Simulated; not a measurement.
Species: Zr XXXV. Configuration: [He] 2s2 2p2. All-electron calculation, scalar-relativistic Kohn-Sham, BLYP, spin-polarised, spherical densities, point nucleus; open shells are filled with parallel spins first (spin-orbit coupling, left out, can overturn this in heavy ions). Program: a radial shooting solver on a logarithmic mesh with Libxc functionals.

Radial electron density D(r) = 4 pi r^2 rho(r):

```
   r/bohr * D(r) (the largest magnitude, 47.7, reaches the edge; | marks zero)
 0.002236 |  *
 0.002709 |    *
 0.003283 |      *
 0.003977 |        *
 0.004819 |           *
 0.005793 |               *
 0.007019 |                    *
 0.008505 |                         *
  0.01031 |                                *
  0.01249 |                                       *
  0.01513 |                                              *
  0.01833 |                                                   *
  0.02221 |                                                      *
  0.02691 |                                                      *
  0.03261 |                                                 *
  0.03951 |                                          *
  0.04788 |                                  *
  0.05801 |                            *
  0.07029 |                          *
  0.08517 |                            *
   0.1032 |                               *
    0.124 |                                *
   0.1503 |                            *
   0.1821 |                   *
   0.2207 |          *
   0.2674 |   *
    0.324 |*
   0.3925 *
   0.4756 *
```

D(r) has 2 maxima, at r = 0.0241, 0.118 bohr, and minima at 0.0703 bohr, inside which lie 2.24 electrons.

Timing: the calculation behind this took 0.08 s on one thread (processor not recorded).
